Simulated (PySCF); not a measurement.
**Ionisation energy along the 10-electron series**

Calculated with PySCF 2.14 and a two-component X2C-1e Hamiltonian (Gaussian nucleus, no Breit or QED terms), each ion in its own even-tempered basis scaled to its charge; GMP2 freezes nothing and drops the highest virtual spinors. Values in eV. NIST values: (m) measured, (s) semi-empirical, (t) theoretical.

| ion | configuration | GHF (spin-free) | GMP2 (spin-free) | GHF (screened spin-orbit) | GMP2 (screened spin-orbit) | NIST |
| --- | --- | --- | --- | --- | --- | --- |
| Am⁸⁵⁺ | [Ne] | 28325.6 | 28327.5 | 27143.1 | 27144.9 | 27110 ± 220 (t) |
| Bk⁸⁷⁺ | [Ne] | 29711.7 | 29713.6 | 28416.5 | 28418.3 | 28380 ± 250 (t) |

Question: Fill in the row of Cm⁸⁶⁺.

Answer: configuration: [Ne]; GHF (spin-free): 29013.7; GMP2 (spin-free): 29015.6; GHF (screened spin-orbit): 27775.9; GMP2 (screened spin-orbit): 27777.7; NIST: 27740 ± 240 (t).
